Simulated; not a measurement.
A structure drawn as `FC[O][GeH3]`, with this starting geometry:

Cartesian coordinates in Å:
```
F 0.070 -1.897 0.137
C 0.882 -0.922 -0.299
O 0.782 0.156 0.586
Ge -0.702 0.965 0.363
H 1.919 -1.333 -0.264
H 0.674 -0.633 -1.362
H -1.899 -0.009 0.677
H -0.833 2.177 1.309
H -0.893 1.496 -1.147
```

Charge 0, multiplicity 1.

Problem. Does it keep its bonds when the program relaxes it at PBE-D4/def2-SVP and then PBE0-D4/def2-TZVP?

Solution. Yes, every drawn bond is still there and no new one forms.

Problem. Give the relaxed structure. (Estimate.)

Solution. The calculation gave: 
Z-matrix (Å, degrees):
```
C
O 1 1.362
F 1 1.387 2 110.9
H 1 1.099 2 112.9 3 118.5
H 1 1.094 2 108.7 3 -117.7
Ge 2 1.799 1 119.1 3 -61.4
H 6 1.531 2 103.7 1 -158.3
H 6 1.539 2 107.2 1 -39.1
H 6 1.533 2 109.5 1 82.0
```
All modes are real.

Atoms count as bonded under 1.1 times the sum of their covalent radii (H–H under 0.85 Å, pairs among N, O and F under 1.55 Å), and a drawn bond as lost past 1.3 times.

Wall times of runs on this molecule (9 atoms): PBE0-D4/def2-SVP single point, 0.85 s; PBE0-D4/def2-TZVP relaxation, 19 s; PBE0-D4/def2-TZVP vibrational analysis, 74 s. They ran on 4 threads of AMD EPYC 7B13. The hosts were shared with other jobs. The program was a development build.
